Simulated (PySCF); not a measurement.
1,2-dihydrosiline (C5H8Si), SMILES C1=CC=C[SiH2]C1. Heavy atoms are numbered as in [CH:1]1=[CH:2][CH2:3][SiH2:4][CH:5]=[CH:6]1. Hydrogens are named by the atom that carries them.

The structure is a stationary point at B3LYP-D3(BJ)/def2-SVP. The values are those of a single conformer.

All values below come from PBE/def2-TZVP in PySCF.

ESP charges are fitted to the potential on shells at 1.4 to 2.0 van der Waals radii. Atomic charges (e), one atom of each kind:

```json
[
 {"atom": "C1 (CH)", "ESP fit": "-0.29", "Löwdin": "-0.18", "Mulliken": "-0.07", "IAO": "-0.18", "meta-Löwdin": "-0.15"},
 {"atom": "C2 (CH)", "ESP fit": "0.00", "Löwdin": "?", "Mulliken": "-0.17", "IAO": "-0.12", "meta-Löwdin": "-0.09"},
 {"atom": "C3 (CH2)", "ESP fit": "-0.21", "Löwdin": "?", "Mulliken": "-0.25", "IAO": "-0.56", "meta-Löwdin": "-0.45"},
 {"atom": "Si4 (SiH2)", "ESP fit": "0.42", "Löwdin": "0.31", "Mulliken": "0.21", "IAO": "0.73", "meta-Löwdin": "0.58"},
 {"atom": "C5 (CH)", "ESP fit": "-0.34", "Löwdin": "?", "Mulliken": "-0.18", "IAO": "-0.44", "meta-Löwdin": "-0.36"},
 {"atom": "C6 (CH)", "ESP fit": "0.01", "Löwdin": "?", "Mulliken": "-0.15", "IAO": "-0.13", "meta-Löwdin": "-0.09"},
 {"atom": "H on C1", "ESP fit": "0.14", "Löwdin": "0.15", "Mulliken": "0.11", "IAO": "0.15", "meta-Löwdin": "0.12"},
 {"atom": "H on C2", "ESP fit": "0.08", "Löwdin": "?", "Mulliken": "0.11", "IAO": "0.15", "meta-Löwdin": "0.12"},
 {"atom": "H on C3", "ESP fit": "0.10", "Löwdin": "0.16", "Mulliken": "0.12", "IAO": "0.17", "meta-Löwdin": "0.14"},
 {"atom": "H on Si4", "ESP fit": "-0.12", "Löwdin": "-0.02", "Mulliken": "-0.03", "IAO": "-0.12", "meta-Löwdin": "-0.09"},
 {"atom": "H on C5", "ESP fit": "0.15", "Löwdin": "?", "Mulliken": "0.11", "IAO": "0.16", "meta-Löwdin": "0.13"},
 {"atom": "H on C6", "ESP fit": "0.10", "Löwdin": "0.14", "Mulliken": "0.10", "IAO": "0.15", "meta-Löwdin": "0.12"}
]
```

Question: Fill in the missing entries. (An estimate is asked for; the answer gives what the named calculation found.)

Answer: 
- C2 (CH), Löwdin: -0.17
- C3 (CH2), Löwdin: -0.36
- C5 (CH), Löwdin: -0.27
- C6 (CH), Löwdin: -0.17
- H on C2, Löwdin: 0.14
- H on C5, Löwdin: 0.14

Computed Mayer and Wiberg (Löwdin basis) orders of the bonds:
```
bond    Mayer  Wiberg
------  -----  ------
C1–C2    1.85    1.95
C2–C3    1.02    1.27
C3–Si4   1.00    1.10
Si4–C5   1.01    1.13
C1–C6    1.09    1.30
C5–C6    1.85    1.98
```
